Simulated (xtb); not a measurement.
xtb input (GFN2-xTB):

```bash
xtb mol.xyz --gfn 2 --sp --chrg 0 --uhf 0
```
mol.xyz:
```
2

Rb    -0.00000000    -0.00000000    -0.46082120
F      0.00000000     0.00000000     1.89448715
```

Output:

```
-----------------------------------------------------------
     |                   =====================                   |
     |                           x T B                           |
     |                   =====================                   |
     |                         S. Grimme                         |
     |          Mulliken Center for Theoretical Chemistry        |
     |                    University of Bonn                     |
      -----------------------------------------------------------

   xtb is free software: you can redistribute it and/or modify it under
   the terms of the GNU Lesser General Public License as published by
   the Free Software Foundation, either version 3 of the License, or
   (at your option) any later version.

   xtb is distributed in the hope that it will be useful,
   but WITHOUT ANY WARRANTY; without even the implied warranty of
   MERCHANTABILITY or FITNESS FOR A PARTICULAR PURPOSE.  See the
   GNU Lesser General Public License for more details.

   Cite this work as:
   * C. Bannwarth, E. Caldeweyher, S. Ehlert, A. Hansen, P. Pracht,
     J. Seibert, S. Spicher, S. Grimme, WIREs Comput. Mol. Sci., 2020, 11,
     e01493. DOI: 10.1002/wcms.1493

   for GFN2-xTB:
   * C. Bannwarth, S. Ehlert and S. Grimme., J. Chem. Theory Comput., 2019,
     15, 1652-1671. DOI: 10.1021/acs.jctc.8b01176
   for GFN1-xTB:
   * S. Grimme, C. Bannwarth, P. Shushkov, J. Chem. Theory Comput., 2017,
     13, 1989-2009. DOI: 10.1021/acs.jctc.7b00118
   for GFN0-xTB:
   * P. Pracht, E. Caldeweyher, S. Ehlert, S. Grimme, ChemRxiv, 2019, preprint.
     DOI: 10.26434/chemrxiv.8326202.v1
   for GFN-FF:
   * S. Spicher and S. Grimme, Angew. Chem. Int. Ed., 2020, 59, 15665-15673.
     DOI: 10.1002/anie.202004239

   for ALPB and GBSA implicit solvation:
   * S. Ehlert, M. Stahn, S. Spicher, S. Grimme, J. Chem. Theory Comput.,
     2021, 17, 4250-4261. DOI: 10.1021/acs.jctc.1c00471

   for ddCOSMO and CPCM-X implicit solvation:
   * M. Stahn, S. Ehlert, S. Grimme, J. Phys. Chem. A,
     2023, XX, XXXX-XXXX. DOI: 10.1021/acs.jpca.3c04382

   for DFT-D4:
   * E. Caldeweyher, C. Bannwarth and S. Grimme, J. Chem. Phys., 2017,
     147, 034112. DOI: 10.1063/1.4993215
   * E. Caldeweyher, S. Ehlert, A. Hansen, H. Neugebauer, S. Spicher,
     C. Bannwarth and S. Grimme, J. Chem. Phys., 2019, 150, 154122.
     DOI: 10.1063/1.5090222
   * E. Caldeweyher, J.-M. Mewes, S. Ehlert and S. Grimme, Phys. Chem. Chem. Phys.
     2020, 22, 8499-8512. DOI: 10.1039/D0CP00502A

   for sTDA-xTB:
   * S. Grimme and C. Bannwarth, J. Chem. Phys., 2016, 145, 054103.
     DOI: 10.1063/1.4959605

   in the mass-spec context:
   * V. Asgeirsson, C. Bauer and S. Grimme, Chem. Sci., 2017, 8, 4879.
[...]
  26     -4.9923863 -0.561844E-04  0.154E-01    1.20       1.0  T
  27     -4.9924110 -0.247057E-04  0.824E-02    1.19       1.0  T
  28     -4.9924187 -0.772512E-05  0.385E-02    1.18       1.8  T
  29     -4.9924207 -0.192321E-05  0.128E-02    1.17       5.5  T
  30     -4.9924209 -0.235030E-06  0.155E-03    1.17      45.5  T
  31     -4.9924209 -0.359194E-08  0.673E-05    1.17    1051.4  T
  32     -4.9924209 -0.138378E-11  0.190E-05    1.17    3730.3  T

   *** convergence criteria satisfied after 32 iterations ***

         #    Occupation            Energy/Eh            Energy/eV
      -------------------------------------------------------------
         1        2.0000           -0.6304809             -17.1563
         2        2.0000           -0.3431582              -9.3378
         3        2.0000           -0.3418722              -9.3028
         4        2.0000           -0.3418722              -9.3028 (HOMO)
         5                         -0.2988877              -8.1331 (LUMO)
         6                         -0.1221485              -3.3238
         7                         -0.1221485              -3.3238
         8                          0.0683072               1.8587
      -------------------------------------------------------------
                  HL-Gap            0.0429845 Eh            1.1697 eV
             Fermi-level           -0.3200130 Eh           -8.7080 eV

 SCC (total)                   0 d,  0 h,  0 min,  0.003 sec
 SCC setup                      ...        0 min,  0.000 sec (  3.742%)
 Dispersion                     ...        0 min,  0.000 sec (  1.278%)
 classical contributions        ...        0 min,  0.000 sec (  0.717%)
 integral evaluation            ...        0 min,  0.000 sec (  7.365%)
 iterations                     ...        0 min,  0.002 sec ( 76.397%)
 molecular gradient             ...        0 min,  0.000 sec (  7.404%)
 printout                       ...        0 min,  0.000 sec (  2.706%)

         :::::::::::::::::::::::::::::::::::::::::::::::::::::
         ::                     SUMMARY                     ::
         :::::::::::::::::::::::::::::::::::::::::::::::::::::
         :: total energy              -4.991332544907 Eh    ::
         :: gradient norm              0.012555057451 Eh/a0 ::
         :: HOMO-LUMO gap              1.169668706856 eV    ::
         ::.................................................::
         :: SCC energy                -4.992420904905 Eh    ::
         :: -> isotropic ES            0.110191960858 Eh    ::
         :: -> anisotropic ES          0.009442680009 Eh    ::
         :: -> anisotropic XC          0.000372832274 Eh    ::
         :: -> dispersion             -0.000340929355 Eh    ::
         :: repulsion energy           0.001088359998 Eh    ::
         :: add. restraining           0.000000000000 Eh    ::
         :: total charge               0.000000000376 e     ::
         :::::::::::::::::::::::::::::::::::::::::::::::::::::

           -------------------------------------------------
          |                Property Printout                |
           -------------------------------------------------

    * Orbital Energies and Occupations

         #    Occupation            Energy/Eh            Energy/eV
      -------------------------------------------------------------
         1        2.0000           -0.6304809             -17.1563
Note: The following floating-point exceptions are signalling: IEEE_UNDERFLOW_FLAG IEEE_DENORMAL
normal termination of xtb
         2        2.0000           -0.3431582              -9.3378
         3        2.0000           -0.3418722              -9.3028
         4        2.0000           -0.3418722              -9.3028 (HOMO)
         5                         -0.2988877              -8.1331 (LUMO)
         6                         -0.1221485              -3.3238
         7                         -0.1221485              -3.3238
         8                          0.0683072               1.8587
      -------------------------------------------------------------
                  HL-Gap            0.0429845 Eh            1.1697 eV
             Fermi-level           -0.3200130 Eh           -8.7080 eV

     #   Z          covCN         q      C6AA      α(0)
     1  37 Rb       0.587     0.609   669.129   101.377
     2   9 F        0.587    -0.609    16.519     4.793

 Mol. C6AA /au·bohr⁶  :        827.342763
 Mol. C8AA /au·bohr⁸  :     193238.314043
 Mol. α(0) /au        :        106.169533

Wiberg/Mayer (AO) data.
largest (>0.10) Wiberg bond orders for each atom

 ---------------------------------------------------------------------------
     #   Z sym  total        # sym  WBO       # sym  WBO       # sym  WBO
 ---------------------------------------------------------------------------
     1  37 Rb   0.713 --     2 F    0.713
     2   9 F    0.713 --     1 Rb   0.713
 ---------------------------------------------------------------------------

Topologies differ in total number of bonds
Writing topology from bond orders to xtbtopo.mol

molecular dipole:
                 x           y           z       tot (Debye)
 q only:        0.000       0.000      -2.710
   full:        0.000       0.000      -3.466       8.809
molecular quadrupole (traceless):
                xx          xy          yy          xz          yz          zz
 q only:        3.671       0.000       3.671       0.000       0.000      -7.342
  q+dip:        3.386       0.000       3.386       0.000      -0.000      -6.772
   full:        4.593       0.000       4.593       0.000      -0.000      -9.185

           -------------------------------------------------
          | TOTAL ENERGY               -4.991332544907 Eh   |
          | GRADIENT NORM               0.012555057451 Eh/α |
          | HOMO-LUMO GAP               1.169668706856 eV   |
           -------------------------------------------------

------------------------------------------------------------------------
------------------------------------------------------------------------
 total:
 SCF:
```
